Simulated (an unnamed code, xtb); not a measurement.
**Two isomers of C5H8S2**

Structure X: `S=C1CCC[C@@H]1S`, a singlet. Structure Y: `CCC1=CSCS1`, a singlet. Both are isolated molecules in the gas phase, relaxed with B3LYP-D3(BJ)/def2-SVP, each in the lowest conformer that the search found.

X (Å):

| atom | x (Å) | y (Å) | z (Å) |
| --- | --- | --- | --- |
| C | -1.9985 | -0.6862 | -1.3156 |
| C | -0.6299 | -0.9336 | -0.7091 |
| C | -0.6121 | -0.1703 | 0.6263 |
| C | -1.6305 | 0.9626 | 0.4074 |
| C | -2.7335 | 0.3084 | -0.4383 |
| S | -2.5810 | -1.3323 | -2.6919 |
| S | -3.8508 | -0.6589 | 0.6850 |
| H | 0.1149 | -0.5224 | -1.4141 |
| H | -0.4151 | -2.0096 | -0.6313 |
| H | -0.9535 | -0.8270 | 1.4408 |
| H | 0.3871 | 0.2026 | 0.8942 |
| H | -2.0077 | 1.4087 | 1.3395 |
| H | -1.1770 | 1.7746 | -0.1863 |
| H | -3.3442 | 1.0095 | -1.0206 |
| H | -4.5095 | -1.2858 | -0.3174 |

Y (Å):

```xyz
15

C    -0.0688    0.4712   -1.7573
C    -1.5438    0.6507   -1.4084
C    -1.9823   -0.0409   -0.1473
C    -1.2477   -0.8399    0.6444
C    -3.6912   -1.1031    1.5962
S    -1.9736   -1.4883    2.1218
S    -3.6528    0.2835    0.3969
H     0.1774    1.0120   -2.6834
H     0.5821    0.8569   -0.9571
H     0.1792   -0.5905   -1.9140
H    -2.1752    0.2953   -2.2428
H    -1.7762    1.7274   -1.3087
H    -0.2031   -1.0903    0.4574
H    -4.2763   -0.8026    2.4756
H    -4.1510   -1.9900    1.1329
```

Problem. Estimate E(Y) − E(X) at the level CCSD(T)/def2-SVP + ΔMP2/def2-TZVPP.

Solution. Calculated at CCSD(T)/def2-SVP + ΔMP2/def2-TZVPP: E(Y) − E(X) = +8.9 kJ/mol, so structure X lies lower.

Level by level:

```json
{"level": "GFN2-xTB", "geometry": "GFN2-xTB", "E(Y) − E(X) (kJ/mol)": "+37.8", "departure from the last row (kJ/mol)": "+29.0", "job, with rough time for the two": "optimisation"}
{"level": "HF/STO-3G", "geometry": "GFN2-xTB", "E(Y) − E(X) (kJ/mol)": "−68.4", "departure from the last row (kJ/mol)": "−77.2", "job, with rough time for the two": "single point, 0.38 s"}
{"level": "r2SCAN-D4/def2-SVP", "geometry": "GFN2-xTB", "E(Y) − E(X) (kJ/mol)": "+25.9", "departure from the last row (kJ/mol)": "+17.0", "job, with rough time for the two": "single point, 4.4 s"}
{"level": "B3LYP-D3(BJ)/def2-SVP", "geometry": "B3LYP-D3(BJ)/def2-SVP", "E(Y) − E(X) (kJ/mol)": "+21.3", "departure from the last row (kJ/mol)": "+12.4", "job, with rough time for the two": "optimisation, 37 s"}
{"level": "HF/def2-SVP", "geometry": "B3LYP-D3(BJ)/def2-SVP", "E(Y) − E(X) (kJ/mol)": "+33.0", "departure from the last row (kJ/mol)": "+24.1", "job, with rough time for the two": "part of the CCSD(T) run"}
{"level": "MP2/def2-SVP", "geometry": "B3LYP-D3(BJ)/def2-SVP", "E(Y) − E(X) (kJ/mol)": "+36.4", "departure from the last row (kJ/mol)": "+27.5", "job, with rough time for the two": "part of the CCSD(T) run"}
{"level": "CCSD(T)/def2-SVP", "geometry": "B3LYP-D3(BJ)/def2-SVP", "E(Y) − E(X) (kJ/mol)": "+36.2", "departure from the last row (kJ/mol)": "+27.3", "job, with rough time for the two": "single point"}
{"level": "CCSD(T)/def2-SVP + ΔMP2/def2-TZVPP", "geometry": "B3LYP-D3(BJ)/def2-SVP", "E(Y) − E(X) (kJ/mol)": "+8.9", "departure from the last row (kJ/mol)": "", "job, with rough time for the two": "single point, 77 s"}
```

As drawn, Y has 1 C=C, 3 C–S, 1 C–H in place of 1 C=S, 3 C–C, 1 S–H.

HF/STO-3G puts the two in the other order. The largest departure from CCSD(T)/def2-SVP + ΔMP2/def2-TZVPP is that of HF/STO-3G, 77.2 kJ/mol. The last row adds to CCSD(T) the change of the MP2 difference between the two basis sets, here −27.3 kJ/mol, a large step that makes the value less sure.

With thermal terms from frequencies at re-optimised GFN2-xTB minima (ideal gas, soft modes damped towards free rotors, one conformer each, 298.15 K, 1 atm): on the last row, ΔE + ΔZPE = +10.1, ΔH = +11.7, ΔG = +8.0 kJ/mol.

The correlated steps freeze 15 core orbitals. Mirror images aren't counted in ΔG. Programs: unnamed code, xtb 6.7.1; the last row on 4 threads of Arm Neoverse V2 on a shared host.

Wall times with 15 atoms in the input: unnamed code (10 runs), 0.18 to 29 s each. They ran on 4 threads of Arm Neoverse V2. Each time covers all that its run computed. The machines were shared with other jobs. The unnamed code was a development build.
